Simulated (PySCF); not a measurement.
# A series of derivatives of C=CC(=C)[SiH2]P

Parent skeleton `[CH2:1]=[CH:2][C:3](=[CH2:4])[SiH2:5][PH2:6]`; one hydrogen on atom 5 is replaced by X. Hydrogens on one atom are averaged.

PySCF calculation with structure optimised with GFN2-xTB and PBE0/pcSseg-1 with gauge-including orbitals; no solvent, fast rotation and ring inversion assumed for equivalent nuclei, non-relativistic Hamiltonian, a single conformation.

References, each an isolated molecule treated in the same way: TMS for ¹³C, ²⁹Si, ¹H; ³¹P against H3PO4.

Parent (X = H): C1 124.6, C2 150.1, C3 149.6, C4 142.2, Si5 -56.5, P6 -313.9, H(C1) 5.55, H(C2) 6.88, H(C4) 6.09 ppm. Effects are Δδ = δ(X) − δ(H), positive for deshielding.

Q: Give Δδ (ppm) for X = nPr, NH2, COCH3, N=CH2, CH2OCH3, cPr, SSiH3.

A: 
```
      X                     SMILES    C1    C2    C3    C4    Si5     P6  H(C1)  H(C2)  H(C4)
    nPr       C=CC(=C)[Si@H](P)CCC  -0.3  -0.3  +6.1  -2.6  +35.1   +2.2  -0.02  -0.07  -0.08
    NH2        C=CC(=C)[Si@@H](N)P  -1.8  +0.1  +4.3  -2.3  +38.3  +28.3  -0.05  -0.10  -0.14
  COCH3    C=CC(=C)[Si@H](P)C(C)=O  -0.1  -0.7  +0.3  +1.5   +4.8  +14.4  -0.28  -0.11  +0.01
  N=CH2       C=CC(=C)[Si@H](P)N=C  -0.2  -0.7  +2.8  -2.1  +26.0  +47.2  -0.13  -0.11  -0.03
CH2OCH3      C=CC(=C)[Si@@H](P)COC  +4.3  -2.1  +3.7  -2.7  +51.5  +14.2  +0.42  -0.24  -0.13
    cPr     C=CC(=C)[Si@H](P)C1CC1  +1.5  -0.7  +5.3  -3.8  +39.8  +28.5  -0.09  -0.16  +0.09
  SSiH3  C=CC(=C)[Si@@H](P)S[SiH3]  +0.3  -1.9  +1.6  -0.8  +49.0  +44.0  -0.22  -0.09  +0.14
```

Q: Which position responds most, and to which substituents?

A: Si5: from +4.8 ppm with COCH3 to +51.5 ppm with CH2OCH3.

Experimental scales use liquid or dissolved standards, which lie at an offset from isolated H3PO4.

Run times: 8 timed runs behind this (PBE0/pcSseg-1 NMR shielding; inputs of 15 to 24 atoms) took 45 s to 1.9 min of wall time each (median 85 s), on one thread of Arm Neoverse N1. The hosts were shared with other jobs.
